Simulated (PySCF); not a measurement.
[Cr(NCS)4]2- holds Cr(II), d4, at total charge -2. The structure is a PBE0-D3(BJ)/def2-SVP, IEF-PCM water geometry optimised for multiplicity 5; coordination nearly square planar, point group D2d, metal–donor distances 2.01 Å.

Method (PySCF 2.14, density fitting): CASSCF(4,5) with orbitals averaged over all microstates of the shell, strongly contracted NEVPT2 on the averaged canonical orbitals; basis x2c-TZVPall on the metal, x2c-SVPall elsewhere; spin-free X2C; IEF-PCM water; spin-orbit coupling by state interaction with the mean-field operator over all roots.

CASSCF energies above the lowest CASSCF root:

```csv
state,CASSCF / cm⁻¹
5B2,0
5B1,16247
3B2,19462
3E,19638
3A2,19769
5E,20016
5A1,20755
3A1,22652
3E,22723
3B2,24000
3A2,24500
3E,25293
1B2,27740
1A1,27804
1E,27821
3B1,29754
1A1,30952
1B1,31296
1E,31865
3E,32183
1A2,33548
1A1,34032
```

Task: How does dynamic correlation (SC-NEVPT2) move these states?

Result: 
```
state  NEVPT2 / cm⁻¹  shift / cm⁻¹
  5B2              0             0
  5B1          19833         +3586
  3B2          18007         -1455
   3E          18313         -1324
  3A2          18571         -1198
   5E          22978         +2962
  5A1          24414         +3659
  3A1          20612         -2041
   3E          20720         -2003
  3B2          21447         -2553
  3A2          22207         -2293
   3E          22193         -3100
  1B2          26128         -1613
  1A1          25969         -1835
   1E          26092         -1730
  3B1          27658         -2096
  1A1          26544         -4408
  1B1          28584         -2712
   1E          29092         -2774
   3E          31192          -991
  1A2          30642         -2906
  1A1          31510         -2522
```

NEVPT2 lifts 5B1 from 16247 to 19833 cm⁻¹; on the d shell alone such lifts tend to overshoot. Gaps between spin states lean to high spin in this active space.

The PySCF run behind this (13 atoms in its input) took 53 s of wall time on one thread of Arm Neoverse V2, with a peak memory of 1 GiB. The host was shared, so the time is rough.
